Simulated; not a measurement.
Reactions of C2H5ClNOP, SMILES `OPN=CCCl`.

Gas-phase electronic energies from the program, PBE0-D4/def2-TZVP geometries. CBS: MP2 limit from def2 TZ/QZ plus the TZ coupled-cluster correction, frozen cores. This one scheme is used for every species, atoms too. For atomizations the MP2-based limit and the directly extrapolated one differ by several kJ/mol either way, and by 10 to 25 for some Ge, Se and Sn compounds, so smaller differences from it don't rank the levels. Double bonds are as drawn, so ΔE can hold a change between cis and trans. Open shells (•) are unrestricted, without spin–orbit coupling. Spin–orbit coupling would lower the free atoms: a little for C, Cl, O. For Se outer-core shells are correlated without core-valence functions, so the limit isn't a true one: a few kJ/mol of doubt a bond, and 10 to 20 or more in all where bonds break to atoms. Scalar relativity is left out up to krypton. Each species was taken in one conformer, which may not be the lowest.

| reaction | CCSD/CBS(def2) (kJ/mol) | CCSD(T)/CBS(def2) (kJ/mol) |
| --- | --- | --- |
| `OP/N=C/CCl` + CH₃OH → `OPO` + `C/N=C\CCl` | -53 | -53 |
| `OP/N=C/CCl` + `N[SiH3]` → `OPN[SiH3]` + `N=CCCl` | -20 | -20 |
| `OP/N=C/CCl` → 2 C• + Cl• + 5 H• + N• + O• + P• | 3931 | 4016 |
| `OP/N=C/CCl` + `[SiH3][SiH3]` → `OP[SiH2][SiH3]` + `N=CCCl` | -1 | -2 |
| `OP/N=C/CCl` + `[SiH3][SeH]` → `OP[SiH2][SeH]` + `N=CCCl` | -2 | -3 |
| `OP/N=C/CCl` + `CC[SiH2]C` → `CC[SiH2]PO` + `C/N=C\CCl` | 75 | 73 |
| `OP/N=C/CCl` + H₂S → `OPS` + `N=CCCl` | -21 | -23 |
| `OP/N=C/CCl` + H₂O → `OPO` + `N=CCCl` | -29 | -27 |
| `OP/N=C/CCl` + `O[SiH3]` → `O[SiH2]PO` + `N=CCCl` | -1 | -2 |

Largest T1 diagnostic: 0.014, for `OP[SiH2][SiH3]`.

Wall times of runs on species here (3 to 14 atoms): PBE0-D4/def2-TZVP relaxation (18 runs), 0.6 s to 1.7 min each; PBE0-D4/def2-TZVP vibrational analysis (15 runs), 0.8 s to 2.9 min each. They ran on 2 to 4 threads of various AMD EPYC, Arm Neoverse and Intel Xeon processors (where recorded). Some hosts were shared, so the times are rough. The program was a development build.
